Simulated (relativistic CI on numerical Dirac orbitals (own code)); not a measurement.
Radial parameters of Md26+

These numbers are calculated, not measured: Dirac-Coulomb-Breit CI, separate exchange-only KLI orbitals for each configuration, model QED (radiative potential, 1s self-energy scaled to tabulated hydrogen-like ionisation energies), unscaled Slater integrals (own radial code, finite nucleus).

Slater integrals F^k, G^k are unscaled and averaged over j, outside the closed core [Kr] 4d10 4f14; ζ comes from projecting the Hamiltonian with its Breit term on Σ l·s of the shell.

- 5s2.5p6.5d7: F^2(5d,5d) = 159640, F^4(5d,5d) = 110420, ζ(5d) = 61506 cm⁻¹; <r>(5d) = 0.6538, <r^2>(5d) = 0.4804 (bohr units).
- 5s2.5p6.5d6.5f: F^2(5d,5d) = 159710, F^4(5d,5d) = 110460, ζ(5d) = 61724, F^2(5d,5f) = 149230, F^4(5d,5f) = 101920, G^1(5d,5f) = 184900, G^3(5d,5f) = 118680, G^5(5d,5f) = 86733, ζ(5f) = 9842.5 cm⁻¹; <r>(5d) = 0.6533, <r^2>(5d) = 0.4798, <r>(5f) = 0.7158, <r^2>(5f) = 0.5806 (bohr units).
- 5s2.5p5.5d8: ζ(5p) = 620640, F^2(5d,5d) = 159730, F^4(5d,5d) = 110470, F^2(5p,5d) = 165150, G^1(5p,5d) = 203910, G^3(5p,5d) = 130340, ζ(5d) = 61783 cm⁻¹; <r>(5p) = 0.5929, <r^2>(5p) = 0.3941, <r>(5d) = 0.6533, <r^2>(5d) = 0.4797 (bohr units).

(1) Give the Racah parameters of the d shell in 5s2.5p6.5d7.

Averages of the first 10 configurations, taken without configuration mixing, which lowers the lowest level and can move excited configurations by several eV; other configurations of the list can lie among them:

```
    Configuration  Parity  States  Average energy above the lowest level (eV)
      5s2.5p6.5d7    even     120                                        26.3
   5s2.5p6.5d6.5f     odd    2940                                       194.4
      5s2.5p5.5d8     odd     270                                       213.2
      5s2.5p4.5d9    even     150                                       402.5
   5s2.5p6.5d6.6s    even     420                                       198.5
   5s2.5p6.5d6.5g    even    3780                                       349.1
       5s.5p6.5d8    even      90                                       380.4
   5s2.5p6.5d6.6p     odd    1260                                       266.4
5s2.5p6.5d5.5f.6s     odd    7056                                       368.0
  5s2.5p6.5d5.6s2    even     252                                       374.5
```

Results:

(1) B = F²/49 − 5F⁴/441 = 2006 cm⁻¹ and C = 35F⁴/441 = 8763 cm⁻¹.

Run time: the calculation behind this needed 2.6 s of wall time on one thread (processor not recorded).
